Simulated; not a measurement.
Spin states of FHSi (F[SiH]). Each multiplicity (1, 3) was relaxed separately from this start (or a copy with other small noise):

```xyz
3

F      1.3259    -0.2797    -0.0046
Si    -0.0794     0.6008    -0.0061
H     -1.2465    -0.3211     0.0107
```

Charge 0. Energies are electronic, without zero-point terms. Only these multiplicities were tried. The multiplicity alone is fixed; the spatial state is the one that the search reached.

### Question
Which multiplicity is lowest with B3LYP (VWN5)/def2-TZVP (unrestricted), and by how much?

### Answer
Singlet < triplet. The singlet lies lowest; the triplet follows 38.1 kcal/mol above it.

```tsv
state	ΔE (kcal/mol)	<S²>	point group	bonding	Hessian
singlet	0.0	0.00	Cs	same bonds	minimum
triplet	38.1	2.00	Cs	same bonds	minimum
```

- singlet: Bond lengths (Å): F1–Si2 1.620, Si2–H3 1.539; angles (°): F1–Si2–H3 96.5.
- triplet: Bonds (Å): F1–Si2 1.614, Si2–H3 1.495; angles (°): F1–Si2–H3 113.7.
